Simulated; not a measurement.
A set of 12 reactions (redistribution), with CCSD(T)/CBS values in kJ/mol:

```
                                                                                     reaction     ΔE
         `C[NH][GeH]([F])[Cl]` + `N=C([SiH3])[SeH]` → `C[NH][GeH2][F]` + `N=C([SeH])[SiH2]Cl`  -23.2
      `[CH3][Al]([CH3])[N]=C=O` + `CC(C)S[SiH3]` → `CC(C)[S][Al]([CH3])[CH3]` + `O=C=N[SiH3]`    8.1
              `[F][AlH][SbH2]` + `C[SiH2][SiH](C)Cl` → `C[SiH](Cl)[SbH2]` + `C[SiH2][AlH][F]`   29.0
                                      `COB(C)N` + `OB[CH2][AlH2]` → `CO[B](C)[AlH2]` + `NCBO`  245.9
                                              `CB(N)F` + `O=CB[TeH]` → `CB(N)[TeH]` + `O=CBF`   30.1
                                        `F[SiH2][TeH]` + `NB(N)O` → `NB(O)[TeH]` + `N[SiH2]F`   26.9
              `[SiH3]C[CH2][GeH3]` + `O[SiH](F)[SiH3]` → `O[SiH]([SiH3])[GeH3]` + `FCC[SiH3]`  198.9
`[NH2][Ga]([SH])[Cl]` + `C[O][SnH]([Cl])[Cl]` → `C[O][Ga]([NH2])[Cl]` + `[SH][SnH]([Cl])[Cl]`    5.4
    `[NH2][Hf]([NH2])([NH2])[F]` + `[OH][SnH3]` → `[NH2][Hf]([NH2])([OH])[F]` + `[NH2][SnH3]`  -41.4
            `Cl[Si](Cl)(Cl)[GeH3]` + `[NH2][Ge][F]` → `F[Si](Cl)(Cl)[GeH3]` + `[NH2][Ge][Cl]`  -54.7
                                   `CO[Si]F` + `NC(F)O[SiH3]` → `CO[SiH]` + `NC(F)(F)O[SiH3]`  227.7
            `[F][Ga]([SiH3])[Cl]` + `N=C1[SiH2]C1F` → `[F][Ga]([F])[SiH3]` + `N=C1[SiH2]C1Cl`   -9.4
```

Gas-phase electronic energies from the program, PBE0-D4/def2-TZVP geometries. CCSD(T)/CBS adds triple-zeta CCSD(T) − MP2 to the extrapolated MP2 energy (def2 sets, frozen cores). This one scheme is used for every species. DFT in def2-TZVPP. B3LYP here is the variant with VWN-RPA as its local correlation; programs differ in this. def2 core potentials past Kr. For Ga, Ge, Hf, Sb, Se, Sn, Te outer-core shells are correlated without core-valence functions, which leaves a few kJ/mol of doubt a bond. Scalar relativity is left out up to krypton. One conformer a species, not always the lowest.

Q: Give the mean, mean absolute and largest difference (level minus CCSD(T)/CBS, kJ/mol) for: r2SCAN-D4, B3LYP-D4, ωB97X-V, B2PLYP, PBE, r2SCAN, PBE0, B3LYP, HF/def2-TZVPP, MP2/def2-TZVPP, CCSD(T)/def2-TZVPP, MP2/def2-QZVPP, MP2/CBS(def2), CCSD/CBS(def2). (An estimate is asked.)

A: the program gave:
```json
{"level": "r2SCAN-D4", "mean": "1.2", "mean absolute": "5.4", "largest": "-14.9"}
{"level": "B3LYP-D4", "mean": "-0.4", "mean absolute": "3.7", "largest": "-14.5"}
{"level": "ωB97X-V", "mean": "-1.4", "mean absolute": "4.3", "largest": "-13.3"}
{"level": "B2PLYP", "mean": "0.4", "mean absolute": "2.2", "largest": "-4.6"}
{"level": "PBE", "mean": "-1.7", "mean absolute": "8.6", "largest": "-29.6"}
{"level": "r2SCAN", "mean": "1.3", "mean absolute": "5.5", "largest": "-14.9"}
{"level": "PBE0", "mean": "-1.1", "mean absolute": "6.9", "largest": "-22.1"}
{"level": "B3LYP", "mean": "0.1", "mean absolute": "4.8", "largest": "-14.7"}
{"level": "HF/def2-TZVPP", "mean": "0.7", "mean absolute": "7.1", "largest": "15.8"}
{"level": "MP2/def2-TZVPP", "mean": "0.8", "mean absolute": "4.9", "largest": "12.0"}
{"level": "CCSD(T)/def2-TZVPP", "mean": "-1.1", "mean absolute": "2.5", "largest": "-8.5"}
{"level": "MP2/def2-QZVPP", "mean": "1.5", "mean absolute": "5.4", "largest": "13.9"}
{"level": "MP2/CBS(def2)", "mean": "1.9", "mean absolute": "5.6", "largest": "14.3"}
{"level": "CCSD/CBS(def2)", "mean": "0.3", "mean absolute": "1.0", "largest": "2.6"}
```

The largest T1 diagnostic in the set is 0.017, for `O=CB[TeH]` (customary mark 0.02).

CCSD(T)/CBS is a level of theory with its own doubt, and the functionals carry their triple-zeta basis error, so these figures describe this set and don't rank the functionals.

Wall-clock times of runs on species here (5 to 20 atoms): PBE0-D4/def2-TZVPP single point (48 runs), 0.8 to 12 s each on 2 to 4 threads, plus one NVIDIA H100 GPU for 4 of the runs; r2SCAN-D4/def2-TZVPP single point (48 runs), 1.5 to 18 s each on 2 to 4 threads, plus one NVIDIA H100 GPU for 4 of the runs; wB97X-V/def2-TZVPP single point (48 runs), 2.1 to 23 s each on 2 to 4 threads, plus one NVIDIA H100 GPU for 4 of the runs; CCSD(T)/def2-QZVPP single point (3 runs), 15 s to 1.9 min each on 2 to 4 threads, plus one NVIDIA H100 GPU for 2 of the runs; PBE0-D4/def2-TZVP relaxation (48 runs), 5.5 s to 7.6 min each on 2 to 4 threads, plus one NVIDIA H100 GPU for 8 of the runs; PBE0-D4/def2-TZVP vibrational analysis (34 runs), 21 s to 5 min each on 2 to 4 threads, plus one NVIDIA H100 GPU for 2 of the runs. They ran on various AMD EPYC, Arm Neoverse and Intel Xeon processors (where recorded). Some hosts and some GPUs were shared with other jobs. The program was a development build.
